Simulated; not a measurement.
Os3+, 73 electrons, occupied as [Xe] 4f14 5d5.

Method: Dirac Kohn-Sham, PBEsol, spin-unpolarised, spherical densities, point nucleus; open shells fill j = l - 1/2 first; computed with a radial shooting solver on a logarithmic mesh with Libxc functionals.

Energy parts (eV):
total: -470072.97
kinetic: 533732.99
electron-nucleus: -1175973.12
Hartree: 181282.48
exchange-correlation: -9115.32

Orbitals (lengths in bohr, moments of r in powers of bohr; <r^-3> diverges for s and p1/2):
1s1/2: occ. 2; eigenvalue (eV) -73773.85; <r^2> 0.0004335
2s1/2: occ. 2; eigenvalue (eV) -12864.30; <r^2> 0.006585
2p1/2: occ. 2; eigenvalue (eV) -12317.24; <r^2> 0.004686
2p3/2: occ. 4; eigenvalue (eV) -10786.67; <r^2> 0.005881; <r^-3> 17910
3s1/2: occ. 2; eigenvalue (eV) -3016.537; <r^2> 0.04291
3p1/2: occ. 2; eigenvalue (eV) -2772.073; <r^2> 0.03928
3p3/2: occ. 4; eigenvalue (eV) -2438.331; <r^2> 0.04580; <r^-3> 4095
3d3/2: occ. 4; eigenvalue (eV) -2029.161; <r^2> 0.03534; <r^-3> 711.2
3d5/2: occ. 6; eigenvalue (eV) -1956.857; <r^2> 0.03712; <r^-3> 599.0
4s1/2: occ. 2; eigenvalue (eV) -660.1758; <r^2> 0.2107
4p1/2: occ. 2; eigenvalue (eV) -557.6756; <r^2> 0.2163
4p3/2: occ. 4; eigenvalue (eV) -479.1872; <r^2> 0.2507; <r^-3> 964.0
4d3/2: occ. 4; eigenvalue (eV) -311.1060; <r^2> 0.2698; <r^-3> 148.1
4d5/2: occ. 6; eigenvalue (eV) -296.5692; <r^2> 0.2824; <r^-3> 122.0
5s1/2: occ. 2; eigenvalue (eV) -121.5868; <r^2> 1.133
5p1/2: occ. 2; eigenvalue (eV) -89.8661; <r^2> 1.353
4f5/2: occ. 6; eigenvalue (eV) -83.7674; <r^2> 0.3757; <r^-3> 23.63
4f7/2: occ. 8; eigenvalue (eV) -80.9592; <r^2> 0.3872; <r^-3> 22.49
5p3/2: occ. 4; eigenvalue (eV) -77.4525; <r^2> 1.601; <r^-3> 150.1
5d3/2: occ. 4; eigenvalue (eV) -35.4886; <r^2> 2.909; <r^-3> 13.28
5d5/2: occ. 1; eigenvalue (eV) -34.2190; <r^2> 3.076; <r^-3> 10.72

The highest occupied level is 5d5/2 at -34.219 eV. For comparison, the ionisation energy in NIST's Atomic Spectra Database is 41 eV (theoretical). In exact Kohn-Sham theory the highest level is minus the ionisation energy, but local and semilocal functionals leave it too shallow, through self-interaction and a potential that decays too fast; potentials with the right tail come closer. The density falls to 0.001 e/bohr^3 at r = 3.38 bohr. Summed over all electrons, <r^2> = 36.83 bohr^2, which gives a Langevin (diamagnetic) susceptibility term of -29.2 x 10^-6 cm^3/mol.

Beside tabulated values, note that spin-unpolarised runs miss the spin-polarisation part of the exchange energy of open shells.

Time and hardware: the calculation behind this took 0.25 s of wall time on one thread (processor not recorded).
